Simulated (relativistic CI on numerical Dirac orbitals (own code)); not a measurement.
Md³⁺: 6p photoemission

Computed with this model: Dirac-Coulomb-Breit CI, orbitals from a KLI potential per configuration, QED by a radiative potential, valence Slater integrals scaled by 0.8, multiplet model of photoemission in the sudden approximation; configurations [Rn] 5f12 → [Xe] 4f14 5d10 5f12 6s2 6p5; 300 K; Lorentzian 0.8 eV and Gaussian 0.5 eV FWHM. Energies are those of the free ion, without screening or charge transfer. The energies are binding energies and can lie tens of eV above those of solids. S is read from ⟨S²⟩ = S(S + 1).

Computed curve for free ion, scaled to 100 at the maximum (points under 2 are left out and the grid is thinned):

```
Energy (eV)  Intensity
       51.5        2.1
       51.8        2.5
       52.2        3.3
       52.5        4.2
       52.9        6.0
       53.2        8.4
       53.5       12.6
       53.9       25.3
       54.2       47.2
       54.6       90.5
       54.9       98.4
       55.3       64.3
       55.6       37.8
       55.9       24.6
       56.3       22.8
       56.6       26.0
       57.0       21.4
       57.3       14.9
       57.6       11.2
       58.0        8.4
       58.3        6.1
       58.7        4.1
       59.0        3.2
       59.3        2.4
       70.7        2.2
       71.0        2.9
       71.4        4.4
       71.7        6.4
       72.0       10.5
       72.4       23.1
       72.7       38.0
       73.1       48.6
       73.4       49.2
       73.8       34.4
       74.1       19.3
       74.4       10.7
       74.8        5.7
       75.1        4.0
       75.5        2.7
       75.8        2.1
```

The ground state has S = 0.98, and the centroid lies at 61.21 eV.
